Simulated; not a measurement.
`C=C[SiH2]S[SiH3]` + NH₃ → `C=C[SiH2]N` + `[SiH3]S`  (ligand exchange at the Si–S bond)

Gas-phase electronic energies from the program, PBE0-D4/def2-TZVP geometries. CBS: MP2 limit from def2 TZ/QZ plus the TZ coupled-cluster correction, frozen cores. This one scheme is used for every species. Functionals use def2-TZVPP. B3LYP here is the variant with VWN-RPA as its local correlation; programs differ in this. One conformer a species, not always the lowest.

```tsv
level	ΔE (kJ/mol)
PBE-D4	31.5
r2SCAN-D4	25.5
PBE0-D4	29.8
B3LYP	10.4
HF/def2-TZVPP	4.0
CCSD/def2-TZVPP	17.7
HF/CBS(def2)	3.3
MP2/CBS(def2)	31.1
```

**Question.** What does CCSD(T)/CBS give? (Best estimate.)

**Answer.** The calculation gave: +25.4 kJ/mol. The listed levels differ from it by 6.1, 0.1, 4.4, -15.0, -21.4, -7.7, -22.1, 5.7 kJ/mol.

Largest T1 diagnostic among the species: 0.012.

The D4 term adds +12.1 kJ/mol with B3LYP and +7.0 kJ/mol with PBE0; it sums over pairs of atoms, weighted by their polarisabilities, and B3LYP, whose exchange is more repulsive, gets the larger term. In def2-TZVPP, CCSD(T) changes the Hartree–Fock value by +18.0 kJ/mol (the triples alone add +4.3 kJ/mol) and MP2 changes it by +23.6 kJ/mol.

CCSD(T)/CBS has its own doubt, a few kJ/mol and more with outer-core shells, so smaller differences from it don't rank the levels.

Wall times of runs on species here (4 to 13 atoms): PBE-D4/def2-TZVPP single point (4 runs), 1.1 to 6 s each; CCSD(T)/def2-TZVPP single point (4 runs), 1.6 s to 5 min each. They ran on 2 to 4 threads of AMD EPYC 7R13 or Arm Neoverse V2 (where recorded). Some hosts were shared with other jobs. The program was a development build.
